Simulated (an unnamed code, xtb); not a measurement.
One start, two levels: [Al(OH)4]− (intended: SMILES [OH][Al-]([OH])([OH])[OH]), every atom displaced at random, sigma 0.40 A.

```xyz
9

Al     0.2288     0.4148    -0.0979
O     -0.0061     0.2346    -1.3724
H      0.0575    -0.0863    -2.6351
O      0.3328     1.2082     1.4687
H      0.0455     2.4456     0.9383
O     -1.4922    -0.2769    -0.1053
H     -1.0521    -1.6644     0.3997
O     -0.0722    -1.2567     0.8113
H      1.9579    -1.0188     0.5927
```
Charge -1, spin multiplicity 1.

With GFN2-xTB as run in xtb the first stationary point (minimum) lies 298.2 kcal/mol below the start; it rearranges (lost Al1–O8, O6–H7, O8–H9; formed Al1–H9, O6–O8, H7–O8); point group C1.

### Question
What does PBE0/def2-TZVPD, restricted in the unnamed code give from the same start?

### Answer
A different structure: the first stationary point (minimum) lies 430.2 kcal/mol below the start; the intended bonds are there; point group S4.
Bond lengths (Å): Al1–O2 1.772, Al1–O4 1.772, Al1–O6 1.772, Al1–O8 1.772, O2–H3 0.957, O4–H5 0.957, O6–H7 0.957, O8–H9 0.957; angles (°): O2–Al1–O4 105.8, O2–Al1–O6 117.0, O2–Al1–O8 105.9, O4–Al1–O6 105.9, O4–Al1–O8 117.0, O6–Al1–O8 105.8, Al1–O2–H3 111.9, Al1–O4–H5 111.9, Al1–O6–H7 111.8, Al1–O8–H9 111.9.  Bonds are judged by distance (1.2 times the sum of covalent radii, 1.32 for bridging hydrogen, 1.5 where pieces are held stiffly; atoms across a flat four-ring of two O, N, S or halogen bridges, and doubly bridged s-block atoms, are not joined).
